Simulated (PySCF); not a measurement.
Ranking problems on computed properties.

All species are isolated and taken at one optimised geometry (atoms past krypton carry core potentials, spin–orbit coupling is left out); the electronic structure was computed with PySCF and density fitting.

The conformers computed, where there is a choice (atom-mapped SMILES and torsion angles):
- `[CH3:1][C@H:2]([OH:3])[CH2:4][C:5]([CH3:6])([CH3:7])[OH:8]`: C1–C2–C4–C5 -174°, C2–C4–C5–C6 -175°, H–O3–C2–C1 -162°, H–O8–C5–C4 174°
- `[N:1]#[C:2][CH2:3][CH2:4][OH:5]`: C2–C3–C4–O5 59°, H–O5–C4–C3 -66°
- `[NH2:1][c:2]1[cH:3][cH:4][c:5]([OH:6])[cH:7][cH:8]1`: H–N1–C2–C3 -157°, H–N1–C2–C3 -25°, H–O6–C5–C4 180°
- `[CH3:1][CH2:2][CH2:3][CH:4]([O:5][CH3:6])[O:7][CH3:8]`: C1–C2–C3–C4 179°, C2–C3–C4–O5 61°, C3–C4–O5–C6 176°, C3–C4–O7–C8 -82°
- `[CH:1]#[C:2]/[CH:3]=[CH:4]\[CH:5]=[O:6]`: C3–C4–C5–O6 180°
- `[CH3:1][O:2][CH:3]([O:4][CH3:5])[CH:6]([CH3:7])[CH3:8]`: C1–O2–C3–O4 -63°, O2–C3–O4–C5 157°, O2–C3–C6–C7 62°

The conformers of `C[C@H](CO)CCCO` aren't listed.

(1) Rank by dipole moment, lowest first (PBE0/def2-SVPD at PBE0-D3(BJ)/def2-SVP geometries).
A. `N#CCCO`
B. `Nc1ccc(O)cc1`
C. `CCCC(OC)OC`
D. `C[C@H](O)CC(C)(C)O`
E. `C#C/C=C\C=O`
F. `[CH3][Mg][C]#N`

(2) Give the two extremes of that set in atomic units.

(3) Rank by HOMO–LUMO gap, lowest first (PBE0/def2-SVPD at PBE0-D3(BJ)/def2-SVP geometries).
A. `[O+]#[C-]->[Ru+]1234([OH])(<-[C-]#[O+])<-[cH]5[cH]->1[cH]->2[cH-]->3[cH]->45`
B. `C#C/C=C\C=O`
C. `COC(CCC)OC`
D. `NC1=CC=C(O)C=C1`
E. `C[C@H](O)CC(C)(C)O`
F. `C[C@H](CO)CCCO`

(4) Rank by lowest triplet excitation (Tamm–Dancoff), highest first (TDA PBE0/def2-SVPD at PBE0-D3(BJ)/def2-SVP geometries).
A. `[CH3][Mg][C]#N`
B. `C#C/C=C\C=O`
C. `CCCC(OC)OC`
D. `c1c(ccc(c1)O)N`
E. `C[C@H](CO)CCCO`
F. `[O+]#[C-]->[Ru+]1234([OH])(<-[C-]#[O+])<-[cH]5[cH]->1[cH]->2[cH-]->3[cH]->45`
G. `N#CCCO`

(5) By how much do the two ends of that ranking differ?

(6) Rank by electronic spatial extent ⟨r²⟩ about the centre of nuclear charge, highest first (PBE0/def2-SVPD at PBE0-D3(BJ)/def2-SVP geometries).
A. `C(CC(OC)OC)C`
B. `C#C/C=C\C=O`
C. `C[C@H](O)CC(C)(C)O`
D. `c1cc(ccc1O)N`
E. `COC(OC)C(C)C`
F. `N#CCCO`

(7) Rank by lowest singlet excitation, highest first (TDDFT PBE0/def2-SVPD at PBE0-D3(BJ)/def2-SVP geometries).
A. `Nc1ccc(O)cc1`
B. `N#CCCO`
C. `C(C[C@H](C)O)(C)(O)C`
D. `[CH3][Mg][C]#N`
E. `C[C@H](CO)CCCO`
F. `[O+]#[C-]->[Ru+]1234([OH])(<-[C-]#[O+])<-[cH]5[cH]->1[cH]->2[cH-]->3[cH]->45`
G. `CCCC(OC)OC`
H. `C#C/C=C\C=O`

(8) By how much do the two ends of that ranking differ?

(9) Rank by static isotropic polarisability, highest first (PBE0/def2-SVPD at PBE0-D3(BJ)/def2-SVP geometries).
A. `[CH3][Mg][C]#N`
B. `N#CCCO`
C. `[O+]#[C-]->[Ru+]1234([OH])(<-[C-]#[O+])<-[cH]5[cH]->1[cH]->2[cH-]->3[cH]->45`
D. `C(/C=C\C#C)=O`
E. `CCCC(OC)OC`
F. `C[C@H](CO)CCCO`

Results:

(1) C (1.68 D), B (2.05 D), A (3.24 D), E (3.47 D), D (3.70 D), F (4.12 D).

(2) `CCCC(OC)OC`: 0.66 au; `[CH3][Mg][C]#N`: 1.62 au.

(3) A (4.89 eV), B (5.02 eV), D (5.29 eV), E (7.51 eV), F (8.03 eV), C (8.18 eV).

(4) C (6.87 eV), E (6.55 eV), G (6.24 eV), A (4.89 eV), D (3.39 eV), B (2.72 eV), F (2.49 eV).

(5) By 4.38 eV, between `CCCC(OC)OC` and `[O+]#[C-]->[Ru+]1234([OH])(<-[C-]#[O+])<-[cH]5[cH]->1[cH]->2[cH-]->3[cH]->45`.

(6) A (1314 bohr²), C (1175 bohr²), E (1140 bohr²), D (972 bohr²), B (669 bohr²), F (436 bohr²).

(7) B (7.35 eV), G (7.04 eV), E (6.80 eV), C (6.60 eV), D (5.62 eV), A (4.39 eV), H (3.22 eV), F (2.98 eV).

(8) By 4.37 eV, between `N#CCCO` and `[O+]#[C-]->[Ru+]1234([OH])(<-[C-]#[O+])<-[cH]5[cH]->1[cH]->2[cH-]->3[cH]->45`.

(9) C (119.0 au), E (85.5 au), F (83.9 au), D (67.0 au), A (51.2 au), B (45.2 au).

Time and hardware: 9 timed runs behind this (TDDFT PBE0/def2-SVPD; inputs of 7 to 22 atoms) took 5.1 s to 9.5 min of wall time each (median 6 min), on one thread of Arm Neoverse N1 or Intel Xeon at 2.5 GHz (where recorded). Some hosts were shared with other jobs.
